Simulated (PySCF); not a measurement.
Excitations are Tamm–Dancoff values on a coarser integration grid. The basis has no diffuse functions, so Rydberg states are missing or too high.

Cartesian coordinates (Å):
SMILES: O[SiH2]O[SiH3]
```xyz
10

O      2.3039     0.8025     0.2189
Si     1.4684    -0.5618     0.5726
O      0.1899    -0.7794    -0.4153
Si    -1.2889    -0.2279    -0.8503
H      2.8292     0.8189    -0.5819
H      1.0045    -0.3768     1.9649
H      2.3228    -1.7625     0.4094
H     -1.9641     0.4116     0.3095
H     -2.0965    -1.3782    -1.3243
H     -1.1540     0.7651    -1.9464
```
Charge 0, spin multiplicity 1.

Question: What HOMO, S1 excitation (TDA), dipole moment, S1 oscillator strength and total energy does PBE0-D4/def2-TZVP in PySCF give?

Answer: 
```yaml
HOMO: -8.73 eV
S1 excitation (TDA): 7.48 eV
dipole_moment: 1.09 D
S1 oscillator strength: 0.002
total_energy: -19941.92 eV
```
